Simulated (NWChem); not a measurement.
Al2N2H4F4; SMILES of its parts [F][Al]([NH2])[F].[Al]([F])([NH2])[F]

```xyz
12

Al     0.0000     1.3850     0.0000
Al     0.0000    -1.3850     0.0000
N      0.0000     0.0000     1.3538
H     -0.8200     0.0000     1.9637
H      0.8200     0.0000     1.9637
F      1.4483     2.2072     0.0000
F     -1.4483     2.2072     0.0000
N      0.0000     0.0000    -1.3538
H     -0.8200     0.0000    -1.9637
H      0.8200     0.0000    -1.9637
F      1.4483    -2.2072     0.0000
F     -1.4483    -2.2072     0.0000
```
Atoms are numbered in this order, from 1.

Computed with NWChem. Medium grid unless said otherwise, to which SCAN and Minnesota functionals are sensitive. All runs use the structure optimised with PBE0/def2-SVP. Total energies of different functionals are on different scales.

```
level           energy (Ha)  highest occupied level (eV)  orbital gap (eV)
--------------  -----------  ---------------------------  ----------------
B3LYP/def2-SVP    -996.1224                        -9.59              9.04
PBE/def2-SVP      -995.2883                        -8.11              7.05
TPSSh/def2-SVP    -996.0855                        -8.97              8.46
B97-D/def2-SVP    -995.7844                        -8.19              7.30
SCAN/def2-SVP     -995.9720                          ___               ___
OLYP/def2-SVP     -995.9098                        -8.03              6.98
B97-2/def2-SVP    -995.9339                        -9.66              9.47
M06/def2-SVP      -995.8864                       -10.08              9.69
BP86/def2-SVP     -996.1017                        -8.22              7.27
```

**Question.** Complete the blanks.

**Answer.** 
- SCAN/def2-SVP, highest occupied level (eV): -8.64
- SCAN/def2-SVP, orbital gap (eV): 8.12
